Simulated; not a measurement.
Q: Numerical settings for neutral nobelium, [Rn] 5f14 7s2. All-electron calculation, Dirac Kohn-Sham, PBEsol, spin-unpolarised, spherical densities, point nucleus. Program: a radial shooting solver on a logarithmic mesh with Libxc functionals. The defaults (mesh step 0.008 in ln r, mesh end at 40 bohr or more with all orbitals vanishing there, Anderson mixing 0.5 over 9 steps, residual threshold near 1e-9 with the energy settled to 1e-9 hartree or 1e-11 of itself, here a cap of 62 iterations) give E = -36803.493 hartree and 7s1/2 at -4.179 eV in 16 iterations. Run on one thread of a shared host, so times are rough (Arm Neoverse V2): 0.23 s of CPU time, 0.23 s wall, 16 iterations on 2728 mesh points. One setting is changed at a time: mesh step in ln r 0.012; mesh step in ln r 0.2; mesh step in ln r 0.003; mesh end (bohr) 12; mesh end (bohr) 400; residual threshold 0.001; residual threshold 1e-13; mixing 2.5; linear mixing, mixing 0.2; linear mixing, mixing 0.8; mixing history 20; iteration cap 2. Which runs fail to converge, and which converge to a wrong energy?

A: Not converged within the cap: mesh step in ln r 0.2; linear mixing, mixing 0.2; linear mixing, mixing 0.8; iteration cap 2. No run marked as converged misses the energy by more than 1 mhartree.
